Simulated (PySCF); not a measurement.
CCl₃, SMILES Cl[C](Cl)Cl (connectivity only; charge and spin as stated), charge +1, multiplicity 1. Atoms are numbered in the order given.

```xyz
4

Cl     1.6480     0.0000     0.0000
C      0.0000     0.0000     0.0000
Cl    -0.8240     1.4272     0.0000
Cl    -0.8240    -1.4272     0.0000
```
Charge +1, spin multiplicity 1.

The structure is a stationary point at PBE0-D3(BJ)/def2-SVP. The spin state was assumed, not searched. The isomer is the one that the SMILES or the coordinates give; other isomers of the formula were not compared.

Computed with PySCF with B3LYP/def2-TZVPD.

ESP charges are fitted to the potential on shells at 1.4 to 2.0 van der Waals radii. Atomic charges (e):

```
atom  ESP fit  meta-Löwdin   IAO
----  -------  -----------  ----
Cl1      0.39   (withheld)  0.33
C2      -0.17   (withheld)  0.00
Cl3      0.39   (withheld)  0.33
Cl4      0.39   (withheld)  0.33
```

Question: What belongs in the gaps? (The exact figures need the calculation; the answer reports its results.)

Answer: 
- Cl1, meta-Löwdin: 0.31
- C2, meta-Löwdin: 0.06
- Cl3, meta-Löwdin: 0.31
- Cl4, meta-Löwdin: 0.31
